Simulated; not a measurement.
Results of a calculation; reference values are marked as such.
Db, 105 electrons, occupied as [Rn] 5f14 6d1 7s2 6f2 (not the ground configuration). Level of theory: scalar-relativistic Kohn-Sham, SCAN, spin-unpolarised, spherical densities, finite nucleus; meta-GGA in the generalised Kohn-Sham scheme; Fermi nuclear charge, rms radius 5.96 fm (estimated from 0.836 A^(1/3) + 0.57 fm) (a radial shooting solver on a logarithmic mesh with Libxc functionals).

Normalised radial functions P(r) = r R(r), r in bohr:

r	6p	6f
0.002381	0.0149	0.0000
0.003386	0.0251	0.0000
0.004853	0.0421	0.0000
0.0069	0.0676	0.0000
0.00989	0.1047	0.0000
0.01406	0.1487	0.0000
0.02016	0.1866	0.0001
0.02889	0.1821	0.0004
0.04108	0.0912	0.0011
0.05888	-0.0970	0.0028
0.08372	-0.2539	0.0065
0.12	-0.1517	0.0122
0.1706	0.2130	0.0168
0.2446	0.3295	0.0134
0.3506	-0.1785	-0.0028
0.4985	-0.5193	-0.0224
0.7145	0.0675	-0.0285
1.016	0.8588	-0.0141
1.456	0.9388	0.0151
2.07	0.5015	0.0519
2.968	0.1374	0.1001
4.254	0.0166	0.1680
6.048	0.0006	0.2593
8.669	0.0000	0.3115
12.33	0.0000	0.2800
17.67	0.0000	0.1510
25.12	0.0000	0.0367
36.01	0.0000	0.0035

6p: eigenvalue -50.544 eV, 4 radial nodes at r = 0.0497, 0.141, 0.317, 0.695 bohr, <r> = 1.41 bohr, 90 % of the charge inside 2.03 bohr. 6f: eigenvalue -0.540 eV, 2 radial nodes at r = 0.334, 1.23 bohr, <r> = 10.8 bohr, 90 % of the charge inside 16.4 bohr.

Cost: the run behind this took 0.18 s (wall time) on one thread (processor not recorded).
